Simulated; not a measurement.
Consider the formal exchange of groups at the Al–N bond: `C=[N][Al]1[CH2]C[O]1` + `C=C(F)OC` → `C[O][Al]1[CH2]C[O]1` + `C=NC(=C)F`.

Calculated with an electronic-structure code (gas phase, PBE0-D4/def2-TZVP geometries, no zero-point term in ΔE). CCSD(T)/CBS is the MP2 limit (def2-TZVPP, def2-QZVPP) plus CCSD(T) − MP2 in def2-TZVPP, frozen cores. DFT in def2-TZVPP. Each species was taken in one conformer, which may not be the lowest.

| level | ΔE (kcal/mol) | difference from CCSD(T)/CBS |
| --- | --- | --- |
| PBE-D4 | -21.0 | 0.8 |
| PBE0-D4 | -20.7 | 1.1 |
| ωB97M-V | -19.7 | 2.1 |
| PBE0 | -20.7 | 1.1 |
| SCS-MP2/def2-TZVPP | -21.4 | 0.4 |
| HF/def2-QZVPP | -19.7 | 2.1 |
| MP2/def2-QZVPP | -22.1 | -0.3 |
| HF/CBS(def2) | -19.7 | 2.1 |
| MP2/CBS(def2) | -22.2 | -0.4 |
| CCSD/CBS(def2) | -21.5 | 0.3 |
| CCSD(T)/CBS | -21.8 | 0 |

Largest T1 diagnostic among the species: 0.014.

In def2-TZVPP, CCSD(T) changes the Hartree–Fock value by −1.9 kcal/mol (the triples alone add −0.4 kcal/mol) and MP2 changes it by −2.3 kcal/mol.

CCSD(T)/CBS has its own doubt, a few kJ/mol and more with outer-core shells, so smaller differences from it don't rank the levels.

Wall-clock times of runs on species here (9 to 13 atoms): PBE-D4/def2-TZVPP single point (4 runs), 1.9 to 6 s each; CCSD(T)/def2-TZVPP single point (4 runs), 61 s to 6.6 min each. They ran on 2 to 4 threads of various Arm Neoverse and Intel Xeon processors. The hosts were shared, so the times are rough. The program was a development build.
